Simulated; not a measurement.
The cluster BiC8⁺. The state is a singlet with charge 1. Geometry PBE-D4/def2-SVP.

```xyz
9

Bi   -1.433   -0.542   -5.629
C    -0.615   -0.236   -2.416
C     1.294    0.501    5.094
C     0.021    0.003    0.080
C     0.337    0.125    1.321
C    -0.934   -0.355   -3.671
C    -0.298   -0.117   -1.171
C     0.655    0.248    2.571
C     0.972    0.372    3.821
```

In the def2 sets Bi takes a core potential; there is no spin–orbit coupling. The restricted singlet is unstable towards broken spin symmetry at other levels; at PBE-D4/def2-SVP, BLYP-D4/def2-TZVP, r2SCANh-D4/def2-TZVP, PBE0-D4/def2-SVP and others this wasn't settled. The structure comes from a short search, and lower isomers may exist.

Q: Estimate the orbital energies around the gap (eV) with PBE-D4/def2-SVP, BLYP-D4/def2-TZVP, r2SCANh-D4/def2-TZVP, PBE0-D4/def2-SVP, PBE0-D4/def2-TZVP.

A: 
```csv
orbital,PBE-D4/def2-SVP,BLYP-D4/def2-TZVP,r2SCANh-D4/def2-TZVP,PBE0-D4/def2-SVP,PBE0-D4/def2-TZVP
HOMO−9,-14.29,-14.07,-15.16,-15.75,-15.70
HOMO−8,-14.29,-14.07,-15.16,-15.75,-15.70
HOMO−7,-13.98,-13.77,-14.81,-15.31,-15.25
HOMO−6,-13.32,-13.09,-14.07,-14.62,-14.56
HOMO−5,-13.32,-13.09,-14.07,-14.62,-14.56
HOMO−4,-11.95,-11.73,-12.52,-12.97,-12.91
HOMO−3,-11.95,-11.73,-12.52,-12.97,-12.91
HOMO−2,-10.40,-10.37,-11.53,-12.06,-12.18
HOMO−1,-10.40,-10.19,-10.73,-11.00,-10.95
HOMO,-10.30,-10.19,-10.73,-11.00,-10.95
LUMO,-9.23,-9.05,-9.10,-8.86,-8.82
LUMO+1,-9.23,-9.05,-9.10,-8.86,-8.82
LUMO+2,-7.53,-7.36,-7.15,-6.79,-6.76
LUMO+3,-7.53,-7.36,-7.15,-6.79,-6.76
LUMO+4,-5.01,-4.88,-4.37,-3.99,-4.17
LUMO+5,-5.01,-4.88,-4.37,-3.92,-3.93
```

Wall time of the runs with 9 atoms in the input: PBE-D4/def2-SVP single point, 1.1 s; PBE0-D4/def2-SVP single point, 2 s; BLYP-D4/def2-TZVP single point, 3.7 s; PBE0-D4/def2-TZVP single point, 7.5 s; r2SCANh-D4/def2-TZVP single point, 9 s. They ran on 4 threads of Arm Neoverse V2. Launch command: `dft run in.yaml --threads 4 --pin off --events-out ev --progress --plain --max-ram 4787MiB`. This isn't a like-for-like benchmark. The hosts were shared, so the times are rough. The program was a development build.
